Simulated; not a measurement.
Consider the redistribution: `[AlH2][O][SiH2]Br` + `C=[N][AlH][SiH3]` → `C=[N][AlH][SiH2]Br` + `[AlH2][O][SiH3]`.

Calculated with an electronic-structure code (gas phase, PBE0-D4/def2-TZVP geometries, no zero-point term in ΔE). CCSD(T)/CBS adds triple-zeta CCSD(T) − MP2 to the extrapolated MP2 energy (def2 sets, frozen cores). DFT in def2-TZVPP. B3LYP here is the variant with VWN-RPA as its local correlation; programs differ in this. For Br outer-core shells are correlated without core-valence functions, which leaves a few kJ/mol of doubt a bond. Scalar relativity is left out up to krypton. One conformer a species, not always the lowest.

Problem. Is it downhill or uphill in electronic energy at CCSD(T)/CBS, and by how much? (An estimate is asked.)

Solution. The program gave: Uphill: ΔE = +16.1 kJ/mol.

Problem. What do these levels give: PBE-D4, ωB97M-V, r2SCAN, B3LYP, HF/def2-TZVPP, SCS-MP2/def2-TZVPP? (Estimate.)

Solution. Computed: PBE-D4 17.0, ωB97M-V 16.3, r2SCAN 18.1, B3LYP 16.4, HF/def2-TZVPP 14.6, SCS-MP2/def2-TZVPP 14.0 kJ/mol.

Largest T1 diagnostic among the species: 0.015.

Wall times of runs on species here (8 to 10 atoms): PBE-D4/def2-TZVPP single point (4 runs), 0.85 to 3.3 s each; PBE0-D4/def2-TZVP vibrational analysis (3 runs), 22 s to 3.6 min each. They ran on 2 to 4 threads of Intel Xeon 6975P-C (where recorded). Some hosts were shared, and the program was a development build.
